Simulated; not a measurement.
The numbers below are computed, except where a source is named.
Cm43+, configuration [Kr] 4d10 4f7. Code: a radial shooting solver on a logarithmic mesh with Libxc functionals. Model: Dirac Kohn-Sham, exchange-only PBE, spin-unpolarised, spherical densities, finite nucleus; open shells fill j = l - 1/2 first; Fermi nuclear charge, rms radius 5.8153 fm.

Spin-orbit splittings of the eigenvalues, e(l+1/2) - e(l-1/2), with zeta = 2 splitting/(2l+1) and mean radii in bohr:

shell  occ.  splitting (eV)  zeta (eV)  <r> j=l-1/2  <r> j=l+1/2
2p        6            4742       3161      0.04253      0.05331
3p        6            1115      743.1       0.1287       0.1477
3d       10           221.1      88.46       0.1270       0.1325
4p        6           327.0      218.0       0.2849       0.3170
4d       10           62.56      25.02       0.3072       0.3160
4f        7           18.50      5.285       0.2907       0.2946

Cost: the calculation behind this took 0.1 s (wall time) on one thread (processor not recorded).
